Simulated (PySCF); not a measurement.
C5H11NOSn, SMILES [O](C)[Sn]([CH]=C)([NH2])[CH]=C (GFN2-xTB optimised geometry):

```
19

C     -1.731    -1.443     2.912
C     -2.441    -1.351     1.807
Sn    -1.738    -0.325     0.000
N     -2.066     1.698     0.000
C     -2.439    -1.127    -1.901
C     -2.917    -0.369    -2.867
O      0.311    -0.325     0.000
C      1.135    -1.438    -0.146
H     -0.744    -1.015     2.996
H     -2.103    -1.954     3.791
H     -3.427    -1.789     1.741
H     -2.165     2.073     0.937
H     -1.260     2.168    -0.398
H     -2.352    -2.198    -2.029
H     -3.239    -0.788    -3.811
H     -3.014     0.698    -2.756
H      2.165    -1.075    -0.107
H      0.995    -2.168     0.656
H      0.985    -1.943    -1.105
```

Method: PBE0/def2-SVP, def2 effective core potentials past Kr in PySCF 2.14.0.

Q: What are the frontier orbital energies and the dipole moment?

A: HOMO-2 -7.27 eV, HOMO-1 -7.04 eV, HOMO -6.83 eV, LUMO -0.53 eV, LUMO+1 -0.20 eV; dipole moment 1.64 D.

On the same geometry PySCF with PBE/def2-SVP, def2 effective core potentials past Kr gives HOMO-2 -5.81 eV, HOMO-1 -5.55 eV, HOMO -5.24 eV, LUMO -1.45 eV, LUMO+1 -1.18 eV; dipole moment 1.45 D.
